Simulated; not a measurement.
`N[Si]1([SiH3])CC1` + H₂ → `[SiH3][SiH]1CC1` + NH₃  (hydrogenolysis of the Si–N bond)

Program: an electronic-structure code. Geometries: PBE0-D4/def2-TZVP. ΔE: electronic, gas phase. CCSD(T)/CBS adds triple-zeta CCSD(T) − MP2 to the extrapolated MP2 energy (def2 sets, frozen cores). This one scheme is used for every species. Functionals use def2-TZVPP. Each species was taken in one conformer, which may not be the lowest.

`N[Si]1([SiH3])CC1`:

```xyz
14

N    -0.106    0.260    2.038
Si   -0.010    0.067    0.338
Si    2.072    0.490   -0.588
C    -1.092   -1.208   -0.442
C    -1.487    0.252   -0.769
H    -0.047    1.166    2.472
H    -0.629   -0.391    2.599
H     2.517    1.882   -0.297
H     1.975    0.328   -2.064
H     3.111   -0.439   -0.067
H    -1.790   -1.756    0.186
H    -0.726   -1.809   -1.268
H    -2.422    0.595   -0.336
H    -1.365    0.564   -1.802
```

H₂:

Z-matrix (Å, degrees):
```
H
H 1 0.746
```

`[SiH3][SiH]1CC1`:

```xyz
12

Si   -1.339   -0.911   -1.351
Si    0.327   -0.680    0.242
C     0.269    0.789    1.384
C     1.315    0.897    0.274
H    -0.826   -1.551   -2.592
H    -2.476   -1.725   -0.843
H    -1.833    0.453   -1.682
H     1.000   -1.895    0.758
H    -0.575    1.468    1.326
H     0.643    0.666    2.395
H     1.139    1.646   -0.491
H     2.355    0.843    0.580
```

NH₃:

Cartesian coordinates in Å:
```
N 0.168 0.161 0.159
H -0.281 -0.565 0.704
H -0.568 0.702 -0.278
H 0.680 -0.298 -0.584
```

| level | ΔE (kJ/mol) |
| --- | --- |
| PBE-D4 | 16.2 |
| r2SCAN-D4 | 20.4 |
| PBE | 10.3 |
| MP2/def2-QZVPP | 23.9 |

Question: What does CCSD(T)/CBS give? (An estimate is asked.)

Answer: The calculation gave: +17.7 kJ/mol. The listed levels differ from it by -1.5, 2.7, -7.4, 6.2 kJ/mol.

Largest T1 diagnostic among the species: 0.012.

In def2-TZVPP, CCSD(T) changes the Hartree–Fock value by +8.7 kJ/mol (the triples alone add +2.3 kJ/mol) and MP2 changes it by +15.7 kJ/mol. The D4 term adds +9.2 kJ/mol with B3LYP and +5.2 kJ/mol with PBE0; it sums over pairs of atoms, weighted by their polarisabilities, and B3LYP, whose exchange is more repulsive, gets the larger term.

CCSD(T)/CBS has its own doubt, a few kJ/mol and more with outer-core shells, so smaller differences from it don't rank the levels.

B3LYP here is the variant with VWN-RPA as its local correlation; programs differ in this.

Wall times of runs on species here (2 to 14 atoms): PBE-D4/def2-TZVPP single point (4 runs), 0.1 to 4.5 s each on 2 to 4 threads; PBE0-D4/def2-TZVPP single point (4 runs), 0.05 to 4.7 s each on 2 to 4 threads; CCSD(T)/def2-QZVPP single point (2 runs), 0.15 to 10 s each on 2 threads; PBE0-D4/def2-TZVP vibrational analysis (3 runs), 0.15 s to 4.8 min each on 2 to 4 threads; MP2/def2-QZVPP single point (2 runs), 34 to 40 s each on 4 threads; CCSD(T)/def2-TZVPP single point (4 runs), 0.1 s to 16 min each on 2 to 4 threads. They ran on various AMD EPYC and Arm Neoverse processors (where recorded). Some hosts were shared with other jobs. The program was a development build.
